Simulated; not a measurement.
Nudged elastic band run: H$_{4}$O$_{3}$Si

The input (input.yaml):

```yaml
crystal:
  periodic: [false, false, false]
  atoms:
    - { symbol: Si, position_ang: [-0.044707, -0.115372, 0.402604] }
    - { symbol: H, position_ang: [0.104505, 0.1294, 1.869048] }
    - { symbol: O, position_ang: [1.393278, -0.663302, -0.264655] }
    - { symbol: H, position_ang: [2.192739, -0.189514, 0.02253] }
    - { symbol: O, position_ang: [-0.583969, 1.344326, -0.193481] }
    - { symbol: H, position_ang: [-0.93506, 1.296676, -1.100866] }
    - { symbol: O, position_ang: [-1.153993, -1.295565, 0.001775] }
    - { symbol: H, position_ang: [-0.743095, -2.155148, -0.197655] }
basis:
  gaussian: { orbitals: def2-SVP }
hamiltonian:
  xc: pbe
  dispersion: d4
neb:
  order_check: false
  images: 9
  f_tol: 0.05
  max_iterations: 60
  final_atoms:
    - { symbol: Si, position_ang: [-0.92670738, 0.10107292, 0.65715941] }
    - { symbol: H, position_ang: [1.65064846, -0.34575195, 1.5431381] }
    - { symbol: O, position_ang: [1.38600312, 0.06475743, 0.69576131] }
    - { symbol: H, position_ang: [1.22667529, -0.70342285, 0.09059131] }
    - { symbol: O, position_ang: [-0.97118303, 1.37239052, -0.44798491] }
    - { symbol: H, position_ang: [-0.6997257, 1.11633484, -1.35247188] }
    - { symbol: O, position_ang: [-0.55914231, -1.19291565, -0.47829772] }
    - { symbol: H, position_ang: [-0.87687045, -2.06096427, -0.16859562] }
  initial_path:
    images:
      - { positions_ang: [[-0.044707, -0.115372, 0.402604], [0.104505, 0.1294, 1.869048], [1.393278, -0.663302, -0.264655], [2.192739, -0.189514, 0.02253], [-0.583969, 1.344326, -0.193481], [-0.93506, 1.296676, -1.100866], [-1.153993, -1.295565, 0.001775], [-0.743095, -2.155148, -0.197655]] }
      - { positions_ang: [[-0.03551736, -0.09175994, 0.32373507], [0.24402717, 0.09192636, 1.78743029], [1.47674048, -0.53322768, -0.10794628], [2.18094189, -0.3432571, 0.09206229], [-0.62282449, 1.3544369, -0.25756488], [-1.09368214, 1.27168752, -1.03561139], [-1.07679905, -1.30530656, -0.12536158], [-0.8431885, -2.0929985, -0.13744351]] }
      - { positions_ang: [[-0.02632773, -0.06814787, 0.24486613], [0.38354935, 0.05445273, 1.70581258], [1.56020295, -0.40315335, 0.04876243], [2.16914479, -0.49700021, 0.16159458], [-0.66167999, 1.3645478, -0.32164875], [-1.25230428, 1.24669903, -0.97035679], [-0.99960511, -1.31504813, -0.25249817], [-0.94328199, -2.030849, -0.07723202]] }
      - { positions_ang: [[-0.01713809, -0.04453581, 0.1659972], [0.52307152, 0.01697909, 1.62419487], [1.64366543, -0.27307903, 0.20547115], [2.15734768, -0.65074331, 0.23112687], [-0.70053548, 1.3746587, -0.38573263], [-1.41092642, 1.22171055, -0.90510218], [-0.92241116, -1.32478969, -0.37963475], [-1.04337549, -1.9686995, -0.01702053]] }
      - { positions_ang: [[-0.00794845, -0.02092375, 0.08712827], [0.6625937, -0.02049455, 1.54257717], [1.72712791, -0.14300471, 0.36217987], [2.14555058, -0.80448641, 0.30065915], [-0.73939097, 1.3847696, -0.44981651], [-1.56954857, 1.19672207, -0.83984757], [-0.84521721, -1.33453125, -0.50677133], [-1.14346898, -1.90655, 0.04319096]] }
      - { positions_ang: [[0.00124119, 0.00268831, 0.00825934], [0.80211587, -0.05796819, 1.46095946], [1.81059038, -0.01293039, 0.51888858], [2.13375347, -0.95822951, 0.37019144], [-0.77824646, 1.3948805, -0.51390038], [-1.72817071, 1.17173358, -0.77459297], [-0.76802326, -1.34427282, -0.63390791], [-1.24356248, -1.8444005, 0.10340244]] }
      - { positions_ang: [[-0.18434853, 0.02236524, 0.13803935], [0.97182239, -0.11552494, 1.47739519], [1.72567293, 0.00260718, 0.55426313], [1.95233784, -0.90726818, 0.31427142], [-0.81683378, 1.39038251, -0.50071729], [-1.52248171, 1.16065383, -0.89016875], [-0.72624707, -1.31400138, -0.60278588], [-1.17022407, -1.88771325, 0.04900283]] }
      - { positions_ang: [[-0.36993824, 0.04204216, 0.26781937], [1.14152891, -0.17308169, 1.49383091], [1.64075548, 0.01814474, 0.58963767], [1.7709222, -0.85630685, 0.25835139], [-0.85542109, 1.38588451, -0.48753419], [-1.31679271, 1.14957409, -1.00574453], [-0.68447088, -1.28372995, -0.57166384], [-1.09688567, -1.93102601, -0.00539678]] }
      - { positions_ang: [[-0.55552795, 0.06171908, 0.39759938], [1.31123543, -0.23063844, 1.51026664], [1.55583803, 0.03368231, 0.62501222], [1.58950656, -0.80534552, 0.20243136], [-0.89400841, 1.38138651, -0.4743511], [-1.1111037, 1.13849434, -1.12132032], [-0.64269469, -1.25345851, -0.5405418], [-1.02354726, -1.97433876, -0.05979639]] }
      - { positions_ang: [[-0.74111767, 0.081396, 0.5273794], [1.48094194, -0.28819519, 1.52670237], [1.47092057, 0.04921987, 0.66038676], [1.40809093, -0.75438419, 0.14651134], [-0.93259572, 1.37688852, -0.461168], [-0.9054147, 1.12741459, -1.2368961], [-0.6009185, -1.22318708, -0.50941976], [-0.95020886, -2.01765151, -0.11419601]] }
      - { positions_ang: [[-0.92670738, 0.10107292, 0.65715941], [1.65064846, -0.34575195, 1.5431381], [1.38600312, 0.06475743, 0.69576131], [1.22667529, -0.70342285, 0.09059131], [-0.97118303, 1.37239052, -0.44798491], [-0.6997257, 1.11633484, -1.35247188], [-0.55914231, -1.19291565, -0.47829772], [-0.87687045, -2.06096427, -0.16859562]] }
```

Run as:

```bash
$ dft run input.yaml --threads 1 --pin off --max-ram 2048MiB --backend cpu --events-out ev --progress --plain --runs-dir out
```

Output, in part (warnings, iteration lines, the closing report on the highest movable image, with atoms numbered from 0):

```
NEB end point (image 0): max|allowed force component| = 2.204e-2 eV/Å (the criterion of neb.relax_end_points is 1.000e-2)
NEB end point (image 10): max|allowed force component| = 2.429e-2 eV/Å (the criterion of neb.relax_end_points is 1.000e-2)
NEB iter   1: max|band force component| = 6.573e1 eV/Å  barrier→ = 11.0866 eV  barrier← = 9.1774 eV  Δτ_max = 0.2000 Å  (283 SCF iters)
NEB iter   2: max|band force component| = 1.188e1 eV/Å  barrier→ = 3.2332 eV  barrier← = 1.3240 eV  Δτ_max = 0.2000 Å  (290 SCF iters)
NEB iter   3: max|band force component| = 6.316e0 eV/Å  barrier→ = 3.0129 eV  barrier← = 1.1037 eV  Δτ_max = 0.1971 Å  (278 SCF iters)
NEB iter   4: max|band force component| = 2.700e0 eV/Å  barrier→ = 2.9344 eV  barrier← = 1.0252 eV  Δτ_max = 0.1983 Å  (262 SCF iters)
NEB iter   5: max|band force component| = 1.095e0 eV/Å  barrier→ = 2.9591 eV  barrier← = 1.0500 eV  Δτ_max = 0.1959 Å  (255 SCF iters)
NEB iter   6: max|band force component| = 1.353e0 eV/Å  barrier→ = 2.9106 eV  barrier← = 1.0014 eV  Δτ_max = 0.1001 Å  (281 SCF iters)
NEB iter   7: max|band force component| = 2.884e0 eV/Å  barrier→ = 2.8539 eV  barrier← = 0.9447 eV  Δτ_max = 0.0507 Å  (250 SCF iters)
NEB iter   8: max|band force component| = 7.321e-1 eV/Å  barrier→ = 2.8274 eV  barrier← = 0.9182 eV  Δτ_max = 0.1023 Å  (252 SCF iters)
NEB iter   9: max|band force component| = 7.074e-1 eV/Å  barrier→ = 2.7850 eV  barrier← = 0.8758 eV  Δτ_max = 0.2000 Å  (250 SCF iters)
NEB iter  10: max|band force component| = 1.679e0 eV/Å  barrier→ = 2.4518 eV  barrier← = 0.5426 eV  Δτ_max = 0.0998 Å  (281 SCF iters)
NEB iter  11: max|band force component| = 1.907e0 eV/Å  barrier→ = 2.4835 eV  barrier← = 0.5743 eV  CI = image 5  Δτ_max = 0.2000 Å  (249 SCF iters)
NEB iter  12: max|band force component| = 1.535e0 eV/Å  barrier→ = 2.8031 eV  barrier← = 0.8939 eV  CI = image 5  Δτ_max = 0.1933 Å  (272 SCF iters)
NEB iter  13: max|band force component| = 4.634e0 eV/Å  barrier→ = 3.0268 eV  barrier← = 1.1176 eV  CI = image 5  Δτ_max = 0.1017 Å  (273 SCF iters)
NEB iter  14: max|band force component| = 8.495e-1 eV/Å  barrier→ = 2.9726 eV  barrier← = 1.0635 eV  CI = image 5  Δτ_max = 0.1958 Å  (258 SCF iters)
NEB iter  15: max|band force component| = 4.905e-1 eV/Å  barrier→ = 2.9379 eV  barrier← = 1.0287 eV  CI = image 5  Δτ_max = 0.1947 Å  (265 SCF iters)
NEB iter  16: max|band force component| = 4.359e-1 eV/Å  barrier→ = 2.9304 eV  barrier← = 1.0212 eV  CI = image 5  Δτ_max = 0.1527 Å  (259 SCF iters)
NEB iter  17: max|band force component| = 3.166e-1 eV/Å  barrier→ = 2.9276 eV  barrier← = 1.0184 eV  CI = image 5  Δτ_max = 0.0617 Å  (253 SCF iters)
NEB iter  18: max|band force component| = 1.297e-1 eV/Å  barrier→ = 2.9269 eV  barrier← = 1.0177 eV  CI = image 5  Δτ_max = 0.1954 Å  (247 SCF iters)
NEB iter  19: max|band force component| = 1.278e-1 eV/Å  barrier→ = 2.9268 eV  barrier← = 1.0176 eV  CI = image 5  Δτ_max = 0.0611 Å  (256 SCF iters)
NEB iter  20: max|band force component| = 7.226e-2 eV/Å  barrier→ = 2.9267 eV  barrier← = 1.0175 eV  CI = image 5  Δτ_max = 0.1950 Å  (239 SCF iters)
NEB iter  21: max|band force component| = 1.163e-1 eV/Å  barrier→ = 2.9267 eV  barrier← = 1.0175 eV  CI = image 5  Δτ_max = 0.0996 Å  (233 SCF iters)
NEB iter  22: max|band force component| = 1.185e-1 eV/Å  barrier→ = 2.9267 eV  barrier← = 1.0175 eV  CI = image 5  Δτ_max = 0.0500 Å  (226 SCF iters)
NEB iter  23: max|band force component| = 1.109e-1 eV/Å  barrier→ = 2.9267 eV  barrier← = 1.0175 eV  CI = image 5  Δτ_max = 0.0500 Å  (230 SCF iters)
NEB iter  24: max|band force component| = 7.332e-2 eV/Å  barrier→ = 2.9266 eV  barrier← = 1.0175 eV  CI = image 5  Δτ_max = 0.0501 Å  (223 SCF iters)
NEB iter  25: max|band force component| = 8.351e-2 eV/Å  barrier→ = 2.9266 eV  barrier← = 1.0174 eV  CI = image 5  Δτ_max = 0.0498 Å  (223 SCF iters)
NEB iter  26: max|band force component| = 9.076e-2 eV/Å  barrier→ = 2.9266 eV  barrier← = 1.0174 eV  CI = image 5  Δτ_max = 0.0499 Å  (222 SCF iters)
NEB iter  27: max|band force component| = 9.095e-2 eV/Å  barrier→ = 2.9265 eV  barrier← = 1.0173 eV  CI = image 5  Δτ_max = 0.0991 Å  (220 SCF iters)
NEB iter  28: max|band force component| = 9.383e-2 eV/Å  barrier→ = 2.9265 eV  barrier← = 1.0173 eV  CI = image 5  Δτ_max = 0.0992 Å  (221 SCF iters)
NEB iter  29: max|band force component| = 1.110e-1 eV/Å  barrier→ = 2.9264 eV  barrier← = 1.0172 eV  CI = image 5  Δτ_max = 0.0500 Å  (222 SCF iters)
NEB iter  30: max|band force component| = 1.072e-1 eV/Å  barrier→ = 2.9262 eV  barrier← = 1.0171 eV  CI = image 5  Δτ_max = 0.0500 Å  (223 SCF iters)
NEB iter  31: max|band force component| = 1.623e-1 eV/Å  barrier→ = 2.9260 eV  barrier← = 1.0169 eV  CI = image 5  Δτ_max = 0.0502 Å  (221 SCF iters)
NEB iter  32: max|band force component| = 1.565e-1 eV/Å  barrier→ = 2.9258 eV  barrier← = 1.0166 eV  CI = image 5  Δτ_max = 0.0504 Å  (230 SCF iters)
NEB iter  33: max|band force component| = 1.887e-1 eV/Å  barrier→ = 2.9253 eV  barrier← = 1.0162 eV  CI = image 5  Δτ_max = 0.0485 Å  (232 SCF iters)
NEB iter  34: max|band force component| = 1.408e-1 eV/Å  barrier→ = 2.9248 eV  barrier← = 1.0156 eV  CI = image 5  Δτ_max = 0.0502 Å  (233 SCF iters)
NEB iter  35: max|band force component| = 2.105e-1 eV/Å  barrier→ = 2.9240 eV  barrier← = 1.0148 eV  CI = image 5  Δτ_max = 0.0984 Å  (234 SCF iters)
NEB iter  36: max|band force component| = 1.119e-1 eV/Å  barrier→ = 2.9229 eV  barrier← = 1.0137 eV  CI = image 5  Δτ_max = 0.1961 Å  (243 SCF iters)
NEB iter  37: max|band force component| = 1.365e-1 eV/Å  barrier→ = 2.9218 eV  barrier← = 1.0126 eV  CI = image 5  Δτ_max = 0.1004 Å  (250 SCF iters)
NEB iter  38: max|band force component| = 1.213e-1 eV/Å  barrier→ = 2.9203 eV  barrier← = 1.0112 eV  CI = image 5  Δτ_max = 0.1008 Å  (239 SCF iters)
NEB iter  39: max|band force component| = 1.060e-1 eV/Å  barrier→ = 2.9186 eV  barrier← = 1.0095 eV  CI = image 5  Δτ_max = 0.1003 Å  (250 SCF iters)
NEB iter  40: max|band force component| = 8.397e-2 eV/Å  barrier→ = 2.9167 eV  barrier← = 1.0075 eV  CI = image 5  Δτ_max = 0.1001 Å  (248 SCF iters)
NEB iter  41: max|band force component| = 7.854e-2 eV/Å  barrier→ = 2.9139 eV  barrier← = 1.0047 eV  CI = image 5  Δτ_max = 0.1007 Å  (249 SCF iters)
NEB iter  42: max|band force component| = 1.409e-1 eV/Å  barrier→ = 2.9083 eV  barrier← = 0.9992 eV  CI = image 5  Δτ_max = 0.0505 Å  (251 SCF iters)
NEB iter  43: max|band force component| = 2.522e-1 eV/Å  barrier→ = 2.9044 eV  barrier← = 0.9952 eV  CI = image 5  Δτ_max = 0.0250 Å  (245 SCF iters)
NEB iter  44: max|band force component| = 8.023e-2 eV/Å  barrier→ = 2.9020 eV  barrier← = 0.9928 eV  CI = image 5  Δτ_max = 0.0502 Å  (247 SCF iters)
NEB iter  45: max|band force component| = 1.443e-1 eV/Å  barrier→ = 2.8964 eV  barrier← = 0.9872 eV  CI = image 5  Δτ_max = 0.0250 Å  (231 SCF iters)
NEB iter  46: max|band force component| = 9.116e-2 eV/Å  barrier→ = 2.8932 eV  barrier← = 0.9841 eV  CI = image 5  Δτ_max = 0.0499 Å  (239 SCF iters)
NEB iter  47: max|band force component| = 1.134e-1 eV/Å  barrier→ = 2.8865 eV  barrier← = 0.9773 eV  CI = image 5  Δτ_max = 0.1001 Å  (244 SCF iters)
NEB iter  48: max|band force component| = 1.341e-1 eV/Å  barrier→ = 2.8737 eV  barrier← = 0.9645 eV  CI = image 5  Δτ_max = 0.0997 Å  (247 SCF iters)
NEB iter  49: max|band force component| = 1.864e-1 eV/Å  barrier→ = 2.8676 eV  barrier← = 0.9584 eV  CI = image 5  Δτ_max = 0.1004 Å  (247 SCF iters)
NEB iter  50: max|band force component| = 2.029e-1 eV/Å  barrier→ = 2.8661 eV  barrier← = 0.9570 eV  CI = image 5  Δτ_max = 0.0507 Å  (250 SCF iters)
NEB iter  51: max|band force component| = 1.211e-1 eV/Å  barrier→ = 2.8651 eV  barrier← = 0.9560 eV  CI = image 5  Δτ_max = 0.0500 Å  (247 SCF iters)
NEB iter  52: max|band force component| = 9.900e-2 eV/Å  barrier→ = 2.8650 eV  barrier← = 0.9558 eV  CI = image 5  Δτ_max = 0.0500 Å  (250 SCF iters)
NEB iter  53: max|band force component| = 6.870e-2 eV/Å  barrier→ = 2.8649 eV  barrier← = 0.9558 eV  CI = image 5  Δτ_max = 0.0500 Å  (239 SCF iters)
NEB iter  54: max|band force component| = 4.961e-2 eV/Å  barrier→ = 2.8649 eV  barrier← = 0.9558 eV  CI = image 5  Δτ_max = 0.0000 Å  (480 SCF iters)
Total energy: -14066.69965884 eV, -516.9416777109 hartree
Atom 0 at    -0.356056    -0.078041     0.536323 Å, force     0.002125     0.000581     0.001821 eV/Å
Atom 1 at     0.962448     0.235993     1.439866 Å, force    -0.001260     0.000330    -0.001163 eV/Å
Atom 2 at     1.549899     0.072243     0.260211 Å, force     0.001335    -0.000943     0.001241 eV/Å
Atom 3 at     1.908531    -0.845360     0.261533 Å, force    -0.000657     0.000430    -0.000639 eV/Å
Atom 4 at    -1.068872     0.752578    -0.746265 Å, force    -0.000806    -0.000787    -0.002382 eV/Å
Atom 5 at    -1.156776     1.711593    -0.602644 Å, force    -0.000091     0.000016     0.001687 eV/Å
Atom 6 at    -0.610025    -1.692791     0.139842 Å, force    -0.000950     0.001448    -0.000759 eV/Å
Atom 7 at    -0.999451    -1.804715    -0.749567 Å, force     0.000304    -0.001076     0.000195 eV/Å
Dipole moment:     0.033147     0.061683    -0.128850 e Å
```

The run converged. The profile has 5 maxima (images 1, 3, 5, 7, 9) with wells between them (images 2, 4, 6, 8): this band takes more than one step, which may be the mechanism or a detour left from its start path. Neighbouring images differ by up to 2.8 eV, so the band resolves the path poorly. A vibrational analysis at the climbing image gives one clearly imaginary mode, 1260i cm⁻¹: a first-order saddle point. The orbitals stay closed-shell, which can raise the energy where a bond breaks towards radicals; this wasn't checked here.

Final band (atoms are numbered from 1 in the order of the input):

```
image  path coordinate (Å)  energy (kJ/mol)  Si1–H2 (Å)  Si1–O3 (Å)  H2–O3 (Å)
    0                 0.00              0.0        1.49        1.68       2.62
    1                 1.38             10.6        1.50        1.66       2.60
    2                 2.76              1.4        1.49        1.67       2.51
    3                 4.14              6.5        1.49        1.66       2.53
    4                 5.52              1.9        1.49        1.67       2.57
    5                 6.91            276.4        1.63        1.93       1.33
    6                 7.80            184.4        2.47        2.33       0.98
    7                 8.69            189.8        2.62        2.18       0.98
    8                 9.59            186.6        2.73        2.29       0.98
    9                10.48            201.6        2.61        2.15       0.98
   10                11.37            184.2        2.76        2.31       0.98
```

Run time: 13 min on 1 thread of Arm Neoverse V2 (shared host), peak memory 0.14 GiB.
